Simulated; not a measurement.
## Nudged elastic band run: CH$_{5}$BIN

The input (input.yaml):

```yaml
crystal:
  periodic: [false, false, false]
  atoms:
    - { symbol: "N", position_ang: [-1.037277, 0.902471, 0.146549] }
    - { symbol: C, position_ang: [0.125184, 0.118218, 0.526915] }
    - { symbol: B, position_ang: [0.598005, -1.092912, -0.342541] }
    - { symbol: I, position_ang: [-0.108867, -1.45262, -2.342708] }
    - { symbol: H, position_ang: [-1.01815, 1.117252, -0.858649] }
    - { symbol: H, position_ang: [-1.051238, 1.802977, 0.64007] }
    - { symbol: H, position_ang: [1.110155, 0.683214, 0.594208] }
    - { symbol: H, position_ang: [0.010285, -0.273002, 1.568432] }
    - { symbol: H, position_ang: [1.460302, -1.851897, 0.050624] }
basis:
  gaussian: { orbitals: def2-SVP }
hamiltonian:
  xc: revpbe
neb:
  order_check: false
  images: 5
  f_tol: 0.05
  max_iterations: 60
  final_atoms:
    - { symbol: "N", position_ang: [-0.56602649, 1.26138034, -0.10252672] }
    - { symbol: C, position_ang: [0.20567437, 0.17945361, 0.48517265] }
    - { symbol: B, position_ang: [0.66082318, -1.04434372, -0.37564776] }
    - { symbol: I, position_ang: [-0.15747149, -1.48893109, -2.31539692] }
    - { symbol: H, position_ang: [-1.02475762, 1.82395986, 0.62398748] }
    - { symbol: H, position_ang: [-1.3129916, 0.89076012, -0.70356576] }
    - { symbol: H, position_ang: [-0.29273738, -0.38375074, 1.33873167] }
    - { symbol: H, position_ang: [1.12820359, 0.5772792, 0.97649654] }
    - { symbol: H, position_ang: [1.44768244, -1.86210657, 0.05564882] }
  initial_path:
    images:
      - { positions_ang: [[-1.037277, 0.902471, 0.146549], [0.125184, 0.118218, 0.526915], [0.598005, -1.092912, -0.342541], [-0.108867, -1.45262, -2.342708], [-1.01815, 1.117252, -0.858649], [-1.051238, 1.802977, 0.64007], [1.110155, 0.683214, 0.594208], [0.010285, -0.273002, 1.568432], [1.460302, -1.851897, 0.050624]] }
      - { positions_ang: [[-0.94117216, 0.93370247, 0.10878311], [0.12974246, 0.12698734, 0.58113901], [0.61355329, -1.0445456, -0.34269987], [-0.28669869, -1.75428835, -1.98899462], [-0.76643283, 1.29447777, -0.7879426], [-1.10544359, 1.76239877, 0.67615197], [1.0822843, 0.6996264, 0.76139849], [-0.22475561, -0.49584368, 1.11634353], [1.58732183, -1.56881411, -0.14127902]] }
      - { positions_ang: [[-0.84506732, 0.96493394, 0.07101721], [0.13430091, 0.13575668, 0.63536302], [0.62910158, -0.9961792, -0.34285874], [-0.46453038, -2.0559567, -1.63528124], [-0.51471566, 1.47170353, -0.71723619], [-1.15964918, 1.72182054, 0.71223393], [1.0544136, 0.71603879, 0.92858898], [-0.45979623, -0.71868537, 0.66425506], [1.71434167, -1.28573122, -0.33318204]] }
      - { positions_ang: [[-0.74896247, 0.99616541, 0.03325132], [0.13885937, 0.14452601, 0.68958704], [0.64464987, -0.9478128, -0.34301761], [-0.64236208, -2.35762505, -1.28156786], [-0.26299849, 1.6489293, -0.64652979], [-1.21385476, 1.68124232, 0.7483159], [1.0265429, 0.73245119, 1.09577946], [-0.69483684, -0.94152705, 0.21216659], [1.8413615, -1.00264833, -0.52508506]] }
      - { positions_ang: [[-0.68798381, 1.08457038, -0.01200803], [0.16113104, 0.15616855, 0.62144891], [0.65004098, -0.97998977, -0.35389432], [-0.48073188, -2.06806039, -1.62617754], [-0.5169182, 1.70727282, -0.22302403], [-1.24690038, 1.41774825, 0.26435535], [0.58678281, 0.36038388, 1.17676353], [-0.0871567, -0.4352583, 0.46694324], [1.71013515, -1.28913441, -0.3315071]] }
      - { positions_ang: [[-0.62700515, 1.17297536, -0.05726737], [0.1834027, 0.16781108, 0.55331078], [0.65543208, -1.01216675, -0.36477104], [-0.31910168, -1.77849574, -1.97078723], [-0.77083791, 1.76561634, 0.20048172], [-1.27994599, 1.15425419, -0.21960521], [0.14702271, -0.01168343, 1.2577476], [0.52052345, 0.07101045, 0.72171989], [1.57890879, -1.57562049, -0.13792914]] }
      - { positions_ang: [[-0.56602649, 1.26138034, -0.10252672], [0.20567437, 0.17945361, 0.48517265], [0.66082318, -1.04434372, -0.37564776], [-0.15747149, -1.48893109, -2.31539692], [-1.02475762, 1.82395986, 0.62398748], [-1.3129916, 0.89076012, -0.70356576], [-0.29273738, -0.38375074, 1.33873167], [1.12820359, 0.5772792, 0.97649654], [1.44768244, -1.86210657, 0.05564882]] }
```

Launched with:

```bash
$ dft run input.yaml --threads 2 --pin off --max-ram 3072MiB --backend cpu --events-out ev --progress --plain --runs-dir out
```

Output, in part (warnings, iteration lines):

```
NEB end point (image 0): max|allowed force component| = 9.932e-3 eV/Å (the criterion of neb.relax_end_points is 1.000e-2)
NEB end point (image 6): max|allowed force component| = 1.292e-2 eV/Å (the criterion of neb.relax_end_points is 1.000e-2)
NEB iter   1: max|band force component| = 3.074e2 eV/Å  barrier→ = 75.5226 eV  barrier← = 75.5226 eV  Δτ_max = 0.2000 Å  (203 SCF iters)
NEB iter   2: max|band force component| = 2.141e2 eV/Å  barrier→ = 53.1139 eV  barrier← = 53.1140 eV  Δτ_max = 0.2000 Å  (167 SCF iters)
NEB iter   3: max|band force component| = 5.272e1 eV/Å  barrier→ = 24.8907 eV  barrier← = 24.8907 eV  Δτ_max = 0.2000 Å  (159 SCF iters)
NEB iter   4: max|band force component| = 2.752e1 eV/Å  barrier→ = 12.8037 eV  barrier← = 12.8037 eV  Δτ_max = 0.2000 Å  (160 SCF iters)
NEB iter   5: max|band force component| = 1.501e1 eV/Å  barrier→ = 5.3286 eV  barrier← = 5.3286 eV  Δτ_max = 0.2000 Å  (160 SCF iters)
NEB iter   6: max|band force component| = 7.734e0 eV/Å  barrier→ = 3.2288 eV  barrier← = 3.2288 eV  Δτ_max = 0.1998 Å  (166 SCF iters)
NEB iter   7: max|band force component| = 5.145e0 eV/Å  barrier→ = 3.3522 eV  barrier← = 3.3523 eV  Δτ_max = 0.1949 Å  (152 SCF iters)
NEB iter   8: max|band force component| = 3.753e0 eV/Å  barrier→ = 3.3880 eV  barrier← = 3.3880 eV  Δτ_max = 0.2000 Å  (157 SCF iters)
NEB iter   9: max|band force component| = 1.806e0 eV/Å  barrier→ = 2.7848 eV  barrier← = 2.7848 eV  Δτ_max = 0.2000 Å  (157 SCF iters)
NEB iter  10: max|band force component| = 1.440e0 eV/Å  barrier→ = 2.2060 eV  barrier← = 2.2060 eV  Δτ_max = 0.1981 Å  (169 SCF iters)
NEB iter  11: max|band force component| = 8.313e-1 eV/Å  barrier→ = 2.0031 eV  barrier← = 2.0031 eV  Δτ_max = 0.1989 Å  (155 SCF iters)
NEB iter  12: max|band force component| = 7.682e-1 eV/Å  barrier→ = 1.9786 eV  barrier← = 1.9786 eV  Δτ_max = 0.0990 Å  (141 SCF iters)
NEB iter  13: max|band force component| = 5.620e-1 eV/Å  barrier→ = 1.8031 eV  barrier← = 1.8032 eV  Δτ_max = 0.0987 Å  (149 SCF iters)
NEB iter  14: max|band force component| = 2.399e0 eV/Å  barrier→ = 1.7678 eV  barrier← = 1.7678 eV  CI = image 4  Δτ_max = 0.1003 Å  (147 SCF iters)
NEB iter  15: max|band force component| = 2.430e0 eV/Å  barrier→ = 1.7466 eV  barrier← = 1.7466 eV  CI = image 4  Δτ_max = 0.1969 Å  (142 SCF iters)
NEB iter  16: max|band force component| = 2.757e0 eV/Å  barrier→ = 2.3146 eV  barrier← = 2.3147 eV  CI = image 4  Δτ_max = 0.2000 Å  (153 SCF iters)
NEB iter  17: max|band force component| = 2.053e0 eV/Å  barrier→ = 3.0920 eV  barrier← = 3.0920 eV  CI = image 4  Δτ_max = 0.1916 Å  (151 SCF iters)
NEB iter  18: max|band force component| = 2.717e0 eV/Å  barrier→ = 2.9962 eV  barrier← = 2.9962 eV  CI = image 4  Δτ_max = 0.1979 Å  (152 SCF iters)
NEB iter  19: max|band force component| = 3.828e0 eV/Å  barrier→ = 2.8950 eV  barrier← = 2.8951 eV  CI = image 4  Δτ_max = 0.1961 Å  (153 SCF iters)
NEB iter  20: max|band force component| = 3.221e0 eV/Å  barrier→ = 2.7741 eV  barrier← = 2.7741 eV  CI = image 4  Δτ_max = 0.2000 Å  (152 SCF iters)
NEB iter  21: max|band force component| = 3.379e0 eV/Å  barrier→ = 2.6591 eV  barrier← = 2.6591 eV  CI = image 4  Δτ_max = 0.1007 Å  (160 SCF iters)
NEB iter  22: max|band force component| = 2.141e0 eV/Å  barrier→ = 2.3831 eV  barrier← = 2.3832 eV  CI = image 4  Δτ_max = 0.2000 Å  (150 SCF iters)
NEB iter  23: max|band force component| = 2.061e0 eV/Å  barrier→ = 2.5510 eV  barrier← = 2.5511 eV  CI = image 4  Δτ_max = 0.2000 Å  (162 SCF iters)
NEB iter  24: max|band force component| = 1.538e0 eV/Å  barrier→ = 2.7662 eV  barrier← = 2.7662 eV  CI = image 4  Δτ_max = 0.2000 Å  (161 SCF iters)
NEB iter  25: max|band force component| = 1.626e0 eV/Å  barrier→ = 2.7429 eV  barrier← = 2.7430 eV  CI = image 4  Δτ_max = 0.1959 Å  (149 SCF iters)
NEB iter  26: max|band force component| = 1.651e0 eV/Å  barrier→ = 2.6449 eV  barrier← = 2.6449 eV  CI = image 4  Δτ_max = 0.2000 Å  (147 SCF iters)
NEB iter  27: max|band force component| = 1.307e0 eV/Å  barrier→ = 2.5028 eV  barrier← = 2.5028 eV  CI = image 4  Δτ_max = 0.2000 Å  (153 SCF iters)
NEB iter  28: max|band force component| = 8.358e-1 eV/Å  barrier→ = 2.4159 eV  barrier← = 2.4159 eV  CI = image 4  Δτ_max = 0.2000 Å  (157 SCF iters)
NEB iter  29: max|band force component| = 1.192e0 eV/Å  barrier→ = 2.4192 eV  barrier← = 2.4192 eV  CI = image 4  Δτ_max = 0.1017 Å  (152 SCF iters)
NEB iter  30: max|band force component| = 6.793e-1 eV/Å  barrier→ = 2.4088 eV  barrier← = 2.4089 eV  CI = image 4  Δτ_max = 0.0989 Å  (145 SCF iters)
NEB iter  31: max|band force component| = 3.321e-1 eV/Å  barrier→ = 2.4047 eV  barrier← = 2.4048 eV  CI = image 4  Δτ_max = 0.2000 Å  (149 SCF iters)
NEB iter  32: max|band force component| = 4.922e-1 eV/Å  barrier→ = 2.4039 eV  barrier← = 2.4039 eV  CI = image 4  Δτ_max = 0.1018 Å  (153 SCF iters)
NEB iter  33: max|band force component| = 7.019e-1 eV/Å  barrier→ = 2.4037 eV  barrier← = 2.4037 eV  CI = image 4  Δτ_max = 0.0500 Å  (149 SCF iters)
NEB iter  34: max|band force component| = 3.510e-1 eV/Å  barrier→ = 2.4036 eV  barrier← = 2.4036 eV  CI = image 4  Δτ_max = 0.0503 Å  (151 SCF iters)
NEB iter  35: max|band force component| = 1.304e-1 eV/Å  barrier→ = 2.4035 eV  barrier← = 2.4036 eV  CI = image 4  Δτ_max = 0.1003 Å  (143 SCF iters)
NEB iter  36: max|band force component| = 2.253e-1 eV/Å  barrier→ = 2.4035 eV  barrier← = 2.4036 eV  CI = image 4  Δτ_max = 0.0504 Å  (141 SCF iters)
NEB iter  37: max|band force component| = 1.940e-1 eV/Å  barrier→ = 2.4035 eV  barrier← = 2.4036 eV  CI = image 4  Δτ_max = 0.0501 Å  (143 SCF iters)
NEB iter  38: max|band force component| = 9.881e-2 eV/Å  barrier→ = 2.4035 eV  barrier← = 2.4036 eV  CI = image 4  Δτ_max = 0.0501 Å  (142 SCF iters)
NEB iter  39: max|band force component| = 8.977e-2 eV/Å  barrier→ = 2.4035 eV  barrier← = 2.4036 eV  CI = image 4  Δτ_max = 0.0500 Å  (140 SCF iters)
NEB iter  40: max|band force component| = 1.636e-1 eV/Å  barrier→ = 2.4035 eV  barrier← = 2.4036 eV  CI = image 4  Δτ_max = 0.0251 Å  (138 SCF iters)
NEB iter  41: max|band force component| = 1.503e-1 eV/Å  barrier→ = 2.4035 eV  barrier← = 2.4036 eV  CI = image 4  Δτ_max = 0.0251 Å  (139 SCF iters)
NEB iter  42: max|band force component| = 1.017e-1 eV/Å  barrier→ = 2.4035 eV  barrier← = 2.4036 eV  CI = image 4  Δτ_max = 0.0250 Å  (141 SCF iters)
NEB iter  43: max|band force component| = 8.887e-2 eV/Å  barrier→ = 2.4035 eV  barrier← = 2.4036 eV  CI = image 4  Δτ_max = 0.0250 Å  (141 SCF iters)
NEB iter  44: max|band force component| = 1.306e-1 eV/Å  barrier→ = 2.4035 eV  barrier← = 2.4036 eV  CI = image 4  Δτ_max = 0.0443 Å  (140 SCF iters)
NEB iter  45: max|band force component| = 1.432e-1 eV/Å  barrier→ = 2.4035 eV  barrier← = 2.4036 eV  CI = image 4  Δτ_max = 0.0998 Å  (127 SCF iters)
NEB iter  46: max|band force component| = 1.541e-1 eV/Å  barrier→ = 2.4035 eV  barrier← = 2.4036 eV  CI = image 4  Δτ_max = 0.1989 Å  (127 SCF iters)
NEB iter  47: max|band force component| = 2.012e-1 eV/Å  barrier→ = 2.4035 eV  barrier← = 2.4036 eV  CI = image 4  Δτ_max = 0.0999 Å  (131 SCF iters)
NEB iter  48: max|band force component| = 2.877e-1 eV/Å  barrier→ = 2.4035 eV  barrier← = 2.4036 eV  CI = image 4  Δτ_max = 0.0500 Å  (126 SCF iters)
NEB iter  49: max|band force component| = 2.339e-1 eV/Å  barrier→ = 2.4035 eV  barrier← = 2.4036 eV  CI = image 4  Δτ_max = 0.1004 Å  (125 SCF iters)
NEB iter  50: max|band force component| = 2.962e-1 eV/Å  barrier→ = 2.4035 eV  barrier← = 2.4036 eV  CI = image 4  Δτ_max = 0.1001 Å  (122 SCF iters)
NEB iter  51: max|band force component| = 3.175e-1 eV/Å  barrier→ = 2.4035 eV  barrier← = 2.4036 eV  CI = image 4  Δτ_max = 0.1006 Å  (120 SCF iters)
NEB iter  52: max|band force component| = 3.190e-1 eV/Å  barrier→ = 2.4035 eV  barrier← = 2.4036 eV  CI = image 4  Δτ_max = 0.1005 Å  (122 SCF iters)
NEB iter  53: max|band force component| = 2.978e-1 eV/Å  barrier→ = 2.4035 eV  barrier← = 2.4036 eV  CI = image 4  Δτ_max = 0.1008 Å  (122 SCF iters)
NEB iter  54: max|band force component| = 2.457e-1 eV/Å  barrier→ = 2.4035 eV  barrier← = 2.4036 eV  CI = image 4  Δτ_max = 0.1011 Å  (111 SCF iters)
NEB iter  55: max|band force component| = 3.010e-1 eV/Å  barrier→ = 2.4035 eV  barrier← = 2.4036 eV  CI = image 4  Δτ_max = 0.2000 Å  (121 SCF iters)
NEB iter  56: max|band force component| = 3.440e-1 eV/Å  barrier→ = 2.4035 eV  barrier← = 2.4036 eV  CI = image 4  Δτ_max = 0.1005 Å  (127 SCF iters)
NEB iter  57: max|band force component| = 3.732e-1 eV/Å  barrier→ = 2.4035 eV  barrier← = 2.4036 eV  CI = image 4  Δτ_max = 0.0491 Å  (117 SCF iters)
NEB iter  58: max|band force component| = 3.956e-1 eV/Å  barrier→ = 2.4035 eV  barrier← = 2.4036 eV  CI = image 4  Δτ_max = 0.0502 Å  (122 SCF iters)
NEB iter  59: max|band force component| = 4.390e-1 eV/Å  barrier→ = 2.4035 eV  barrier← = 2.4036 eV  CI = image 4  Δτ_max = 0.0501 Å  (120 SCF iters)
NEB iter  60: max|band force component| = 4.832e-1 eV/Å  barrier→ = 2.4035 eV  barrier← = 2.4036 eV  CI = image 4  Δτ_max = 0.1005 Å  (120 SCF iters)
Error: NEB band did not converge after 60 iterations: max|band force component| = 4.83e-1 eV/Å (threshold 5.0e-2); raise `neb.max_iterations` in a new run, which can start from the last band evaluated (`neb.initial_path`, with `crystal.atoms` and `neb.final_atoms` set to its first and last images), …
```

The run ended unconverged. The band didn't meet its force threshold, so its energies are provisional: the largest band force was still 0.48 eV/Å, and over the last iterations the top stayed at 2.40 eV. Neighbouring images lie up to 2.5 Å apart, so the band is torn or far too coarse. Inner images lie below an end point, which means an intermediate or an end that isn't the lowest structure nearby.

Final band:

```
image  path coordinate (Å)  energy (eV)
    0                 0.00         0.00
    1                 2.45         0.00
    2                 4.91        -0.22
    3                 7.41         0.28
    4                 9.90         2.40
    5                12.08         0.02
    6                14.26         0.00
```

Run time: 4.9 min on 2 threads of Intel(R) Xeon(R) Platinum 8488C (Sapphire Rapids), with other jobs on the host, peak memory 0.16 GiB.
